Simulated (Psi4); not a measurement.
gold atom (Au), doublet (core potentials on Au).

Psi4 was given this input:
```
memory 2 GB

molecule mol {
0 2
  Au    0.000000    0.000000    0.000000
}

set basis def2-tzvp
set reference uks

energy('pbe0')
print_variables()
```

**Question.** What does this run give for the total energy, dipole moment, <S^2>?

**Answer.** 
The total energy is -135.7023 Eh and the dipole moment is 0.00 D. The <S^2> comes out as 0.751.

These values belong to the state on which the SCF converged, which isn't shown to be the lowest.
